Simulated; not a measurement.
All-electron atom: Cm2+ in [Rn] 5f(up 6.5, down 1.5) (fractional occupations, a model configuration).

Method: scalar-relativistic Kohn-Sham, r2SCAN, spin-polarised, spherical densities, finite nucleus; meta-GGA in the generalised Kohn-Sham scheme; Fermi nuclear charge, rms radius 5.8153 fm; computed with a radial shooting solver on a logarithmic mesh with Libxc functionals.

Energy parts (hartree):
part                       energy
total                 -31202.5335
kinetic                37340.1498
electron-nucleus      -79533.7115
Hartree                11501.1494
exchange-correlation    -510.1211

Orbitals (lengths in bohr, moments of r in powers of bohr; <r^-3> diverges for s and p1/2; r(max) is where P^2 peaks):
| orbital | occ. | eigenvalue (hartree) | <r> | r(max) | <r^-3> | <1/r> |
|---|---|---|---|---|---|---|
| 1s down | 1 | -4735.229 | 0.01280 | 0.007508 | - | 132.6 |
| 1s up | 1 | -4735.229 | 0.01280 | 0.007508 | - | 132.6 |
| 2s down | 1 | -901.8879 | 0.05370 | 0.04517 | - | 31.31 |
| 2s up | 1 | -901.8877 | 0.05370 | 0.04517 | - | 31.31 |
| 2p up | 3 | -737.9719 | 0.05065 | 0.03908 | 57080 | 25.51 |
| 2p down | 3 | -737.9718 | 0.05065 | 0.03908 | 57080 | 25.52 |
| 3s up | 1 | -231.7556 | 0.1386 | 0.1282 | - | 11.51 |
| 3s down | 1 | -231.7257 | 0.1386 | 0.1282 | - | 11.51 |
| 3p up | 3 | -186.5649 | 0.1438 | 0.1320 | 14110 | 9.888 |
| 3p down | 3 | -186.5334 | 0.1438 | 0.1320 | 14110 | 9.889 |
| 3d up | 5 | -149.7203 | 0.1312 | 0.1083 | 1501 | 9.116 |
| 3d down | 5 | -149.6964 | 0.1312 | 0.1082 | 1501 | 9.116 |
| 4s up | 1 | -61.17006 | 0.2987 | 0.2848 | - | 5.030 |
| 4s down | 1 | -61.15626 | 0.2988 | 0.2849 | - | 5.028 |
| 4p up | 3 | -46.38332 | 0.3233 | 0.3062 | 3797 | 4.383 |
| 4p down | 3 | -46.37477 | 0.3234 | 0.3063 | 3794 | 4.381 |
| 4d up | 5 | -32.29422 | 0.3349 | 0.3090 | 371.9 | 3.955 |
| 4d down | 5 | -32.28341 | 0.3349 | 0.3090 | 371.6 | 3.954 |
| 4f up | 7 | -17.71832 | 0.3276 | 0.2668 | 84.43 | 3.612 |
| 4f down | 7 | -17.69402 | 0.3276 | 0.2669 | 84.39 | 3.611 |
| 5s up | 1 | -14.24686 | 0.6165 | 0.5873 | - | 2.284 |
| 5s down | 1 | -14.16295 | 0.6146 | 0.5860 | - | 2.293 |
| 5p up | 3 | -9.61890 | 0.6951 | 0.6538 | 923.7 | 1.961 |
| 5p down | 3 | -9.50075 | 0.6927 | 0.6519 | 935.2 | 1.971 |
| 5d up | 5 | -4.91445 | 0.8083 | 0.7326 | 75.40 | 1.641 |
| 5d down | 5 | -4.76934 | 0.8060 | 0.7302 | 76.41 | 1.649 |
| 6s up | 1 | -2.52839 | 1.357 | 1.241 | - | 0.9756 |
| 6s down | 1 | -2.40936 | 1.376 | 1.248 | - | 0.9592 |
| 6p up | 3 | -1.42288 | 1.684 | 1.493 | 145.9 | 0.7663 |
| 6p down | 3 | -1.34408 | 1.717 | 1.510 | 136.4 | 0.7481 |
| 5f up | 6.5 | -0.66268 | 1.246 | 0.9237 | 8.247 | 1.076 |
| 5f down | 1.5 | -0.52617 | 1.304 | 0.9251 | 7.878 | 1.046 |

The highest occupied level is 5f down at -14.318 eV. Summed over all electrons, <r^2> = 55.19 bohr^2, which gives a Langevin (diamagnetic) susceptibility term of -43.7 x 10^-6 cm^3/mol. The electron density at the nucleus is 9.646e+06 e/bohr^3 (large components only). The spin density at the nucleus is -7.3 e/bohr^3 (1s 0.1, 2s -1.3, 3s -25.7, 4s 33.3, 5s -105.6, 6s 92.0).

Time and hardware: the calculation behind this took 0.42 s of wall time on one thread (processor not recorded).
